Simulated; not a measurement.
`C=CCB(F)F` + HBr → `FB(F)Br` + `C=CC` at 700 K and 1 bar (ligand exchange at a B–C bond).

Calculated with an electronic-structure code (gas phase, PBE0-D4/def2-TZVP geometries, no zero-point term in ΔE). CCSD(T)/CBS adds triple-zeta CCSD(T) − MP2 to the extrapolated MP2 energy (def2 sets, frozen cores). For Br outer-core shells are correlated without core-valence functions, which leaves a few kJ/mol of doubt a bond. Scalar relativity is left out up to krypton. Each species was taken in one conformer, which may not be the lowest.

```tsv
species	CCSD(T)/CBS energy (Eh)	H − E (kJ/mol)	S (J/(mol·K))
`C=CCB(F)F`	-341.65908	286.5	461.6
HBr	-2573.91920	36.5	223.7
`FB(F)Br`	-2797.85348	66.7	343.1
`C=CC`	-117.74610	260.0	340.6
```

H − E and S are ideal-gas, rigid-rotor, harmonic terms from PBE0-D4/def2-TZVP, for one conformer and one mirror image of each species. 1 Eh = 2625.50 kJ/mol, R = 8.31446 J/(mol·K).

Problem. By hand: ΔE, ΔH, ΔS and ΔG.

Solution. ΔE = (-2797.85348) + (-117.74610) − (-341.65908) − (-2573.91920) = -0.02130 Eh = -55.9 kJ/mol. Δ(H − E) = 66.7 + 260.0 − 286.5 − 36.5 = 3.7, so ΔH = -52.2 kJ/mol. ΔS = 343.1 + 340.6 − 461.6 − 223.7 = -1.6 J/(mol·K). ΔG = -52.2 − 700 × (-1.6)/1000 = -51.1 kJ/mol.

Problem. By hand: the equilibrium constant, and the temperature at which ΔG would vanish if ΔH and ΔS stayed fixed.

Solution. log₁₀ K = −ΔG/(RT ln 10) = 3.8. ΔG = 0 at ΔH/ΔS = 32625 K, far beyond where these terms or the molecules hold.

The number of gas molecules stays the same, so ΔS is small and ΔH decides. A doubt of 5 kJ/mol in ΔE shifts log₁₀ K by 0.4 here. Other conformers and mirror images would add mixing entropy, several J/(mol·K) or more a flexible species. Modes under 60 cm⁻¹, often nearly free rotors, make the harmonic entropy too high. These are equilibria of isolated gas molecules and say nothing of rates. Largest T1 diagnostic: 0.012 (customary marks: 0.02 for closed shells, 0.045 for open ones).

Wall-clock times of runs on species here (2 to 11 atoms): PBE0-D4/def2-TZVP relaxation (4 runs), 2.5 to 33 s each; PBE0-D4/def2-TZVP vibrational analysis (4 runs), 3.5 to 80 s each. They ran on 2 to 4 threads of various AMD EPYC and Arm Neoverse processors (where recorded). Some hosts were shared, and the program was a development build.
